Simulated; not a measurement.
`CC([SiH3])Cl` + `C[SiH2]O` → `C[SiH2]O[SiH3]` + `CCCl` at 600 K and 1 bar (ligand exchange at the Si–C bond).

Program: an electronic-structure code. Geometries: PBE0-D4/def2-TZVP. ΔE: electronic, gas phase. CBS: MP2 limit from def2 TZ/QZ plus the TZ coupled-cluster correction, frozen cores. This one scheme is used for every species. One conformer a species, not always the lowest.

```json
{"species": "`CC([SiH3])Cl`", "CCSD(T)/CBS energy (Eh)": "-829.17173", "H − E (kJ/mol)": "271.2", "S (J/(mol·K))": "414.8"}
{"species": "`C[SiH2]O`", "CCSD(T)/CBS energy (Eh)": "-405.96945", "H − E (kJ/mol)": "226.1", "S (J/(mol·K))": "370.1"}
{"species": "`C[SiH2]O[SiH3]`", "CCSD(T)/CBS energy (Eh)": "-696.28988", "H − E (kJ/mol)": "286.7", "S (J/(mol·K))": "472.8"}
{"species": "`CCCl`", "CCSD(T)/CBS energy (Eh)": "-538.89655", "H − E (kJ/mol)": "212.5", "S (J/(mol·K))": "329.5"}
```

H − E and S are ideal-gas, rigid-rotor, harmonic terms from PBE0-D4/def2-TZVP, for one conformer and one mirror image of each species. 1 Eh = 2625.50 kJ/mol, R = 8.31446 J/(mol·K).

Task: By hand: ΔE, ΔH, ΔS and ΔG.

Result: ΔE = (-696.28988) + (-538.89655) − (-829.17173) − (-405.96945) = -0.04525 Eh = -118.8 kJ/mol. Δ(H − E) = 286.7 + 212.5 − 271.2 − 226.1 = 1.9, so ΔH = -116.9 kJ/mol. ΔS = 472.8 + 329.5 − 414.8 − 370.1 = 17.4 J/(mol·K). ΔG = -116.9 − 600 × (17.4)/1000 = -127.3 kJ/mol.

Task: By hand: the equilibrium constant, and the temperature at which ΔG would vanish if ΔH and ΔS stayed fixed.

Result: log₁₀ K = −ΔG/(RT ln 10) = 11.1. ΔH and −TΔS have one sign here, so there is no such temperature.

ΔH outweighs TΔS. A doubt of 5 kJ/mol in ΔE shifts log₁₀ K by 0.4 here. Other conformers and mirror images would add mixing entropy, several J/(mol·K) or more a flexible species. Modes under 60 cm⁻¹, often nearly free rotors, make the harmonic entropy too high. These are equilibria of isolated gas molecules and say nothing of rates. Largest T1 diagnostic: 0.011 (customary marks: 0.02 for closed shells, 0.045 for open ones).

Wall times of runs on species here (8 to 12 atoms): PBE0-D4/def2-TZVP relaxation (4 runs), 12 to 47 s each; PBE0-D4/def2-TZVP vibrational analysis (4 runs), 66 s to 6.1 min each. They ran on 2 to 4 threads of Arm Neoverse V1 (where recorded). Some hosts were shared with other jobs. The program was a development build.
